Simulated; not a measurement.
Reaction (formal exchange of groups at a C–C bond): `CC[CH2][SbH2]` + `FBF` → `FB(F)[CH2][SbH2]` + `CC`

Calculated with an electronic-structure code (gas phase, PBE0-D4/def2-TZVP geometries, no zero-point term in ΔE). CCSD(T)/CBS adds triple-zeta CCSD(T) − MP2 to the extrapolated MP2 energy (def2 sets, frozen cores). This one scheme is used for every species. Functionals use def2-TZVPP. B3LYP here is the variant with VWN-RPA as its local correlation; programs differ in this. Elements past krypton have def2 core potentials. For Sb outer-core shells are correlated without core-valence functions, which leaves a few kJ/mol of doubt a bond. One conformer a species, not always the lowest.

Problem. Is it downhill or uphill in electronic energy at CCSD(T)/CBS, and by how much? (Best estimate.)

Solution. The calculation gave: Downhill: ΔE = -67.0 kJ/mol.

Problem. What do these levels give: PBE0-D4, B3LYP-D4, B2PLYP, B3LYP, CCSD/def2-TZVPP, CCSD/CBS(def2)? (Best estimate.)

Solution. The calculation gave: PBE0-D4 -73.9, B3LYP-D4 -72.5, B2PLYP -71.7, B3LYP -75.9, CCSD/def2-TZVPP -68.4, CCSD/CBS(def2) -68.0 kJ/mol.

Largest T1 diagnostic among the species: 0.013.

In def2-TZVPP, CCSD(T) changes the Hartree–Fock value by +4.9 kJ/mol (the triples alone add +1.0 kJ/mol) and MP2 changes it by +7.2 kJ/mol. The D4 term adds +3.4 kJ/mol with B3LYP and +2.0 kJ/mol with PBE0; it sums over pairs of atoms, weighted by their polarisabilities, and B3LYP, whose exchange is more repulsive, gets the larger term.

Wall-clock times of runs on species here (4 to 13 atoms): PBE0-D4/def2-TZVPP single point (4 runs), 0.6 to 4 s each; B3LYP-D4/def2-TZVPP single point (4 runs), 0.85 to 6.5 s each; PBE0-D4/def2-TZVP vibrational analysis (3 runs), 14 s to 2 min each; CCSD(T)/def2-TZVPP single point (4 runs), 4.1 s to 3.3 min each. They ran on 2 to 4 threads of Intel Xeon Platinum 8259CL (where recorded). Some hosts were shared, so the times are rough. The program was a development build.
